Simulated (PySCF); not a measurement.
Some computed properties have been withheld. Give your best values.

Species: Ga(OCMe2)Cl3, C₃H₆Cl₃GaO.
Bonds: Ga1–O2, Ga1–Cl12, Ga1–Cl13, Ga1–Cl14, O2–C3, C3–C4, C3–C5. Hydrogens: H6, H7, H8 on C4; H9, H10, H11 on C5.

```json
{"property": "rotational constants A, B, C", "level": "PBE0-D3(BJ)/def2-SVP", "value": "?"}
{"property": "dipole moment", "level": "CAM-B3LYP/def2-SVPD", "value": "?"}
{"property": "HOMO energy", "level": "CAM-B3LYP/def2-SVPD", "value": "-9.93 eV"}
{"property": "LUMO energy", "level": "CAM-B3LYP/def2-SVPD", "value": "-1.37 eV"}
{"property": "lowest singlet excitation", "level": "TDDFT CAM-B3LYP/def2-SVPD", "value": "5.06 eV (245 nm, f = 0.000)"}
{"property": "strongest line among the 15 lowest singlet transitions", "level": "TDDFT CAM-B3LYP/def2-SVPD", "value": "S13 at 7.43 eV (167 nm, f = 0.141)"}
{"property": "lowest triplet excitation (Tamm–Dancoff)", "level": "TDA CAM-B3LYP/def2-SVPD", "value": "4.60 eV"}
{"property": "static isotropic polarisability", "level": "CAM-B3LYP/def2-SVPD", "value": "107.2 au"}
{"property": "electronic spatial extent ⟨r²⟩ about the centre of nuclear charge", "level": "CAM-B3LYP/def2-SVPD", "value": "?"}
{"property": "13C chemical shifts (computed TMS as zero) by class", "level": "GIAO B3LYP/pcSseg-1 (pcSseg-2 on Ga)", "value": "?"}
{"property": "1H chemical shifts (computed TMS as zero) by class", "level": "GIAO B3LYP/pcSseg-1 (pcSseg-2 on Ga)", "value": "2.80 (H6/H7/H8/H9/H10/H11) ppm"}
{"property": "isotropic shieldings of nuclei other than C and H, by class", "level": "GIAO B3LYP/pcSseg-1 (pcSseg-2 on Ga)", "value": "?"}
```

The electronic properties come from PySCF, for the isolated species, density fitting. One conformer (not necessarily the lowest) at the PBE0-D3(BJ)/def2-SVP geometry, without solvent or vibrations. Relativistic effects, spin–orbit coupling among them, are left out although an element past zinc is present. Atoms bound to Ga lack the heavy atom's spin–orbit term in their shielding, so their NMR values are less reliable. NMR classes are plain means over equivalent atoms (diastereotopic ones count apart unless rotation or inversion swaps them), as if these changed places fast; in this geometry the members of some classes differ.

**Question.** The isotropic shieldings of nuclei other than C and H, by class?

**Answer.** -197 (O2), 911 (Cl12/Cl13/Cl14), 1478 (Ga1) ppm.

**Question.** The rotational constants A, B, C?

**Answer.** 1.026, 0.641, 0.624 GHz.

**Question.** What is the dipole moment?

**Answer.** 7.96 D.

**Question.** What are the 13C chemical shifts (computed TMS as zero) by class?

**Answer.** 238.5 (C3), 33.4 (C4/C5) ppm.

**Question.** What is the electronic spatial extent ⟨r²⟩ about the centre of nuclear charge?

**Answer.** 2151 bohr².

In wavenumbers S1 is 40800 cm⁻¹ (1 eV = 8065.54 cm⁻¹). The vertical singlet–triplet gap S1 − T1 is 0.46 eV (TDDFT singlet less Tamm–Dancoff triplet). In atomic units the dipole is 3.13 e·bohr (1 au = 2.5417 D). The largest Löwdin shares of the LUMO are 0.43 on C3, 0.27 on O2, 0.08 on C4 and 0.07 on C5.

Wall-clock times with 14 atoms in the input: B3LYP/pcSseg-1 Ga:pcSseg-2 NMR shielding, 51 s; TDDFT CAM-B3LYP/def2-SVPD, 2.2 min; PBE0-D3(BJ)/def2-SVP geometry optimisation, 4.7 min. They ran on one thread of Arm Neoverse V1. This isn't a like-for-like benchmark. The hosts were shared with other jobs, which can slow a run.
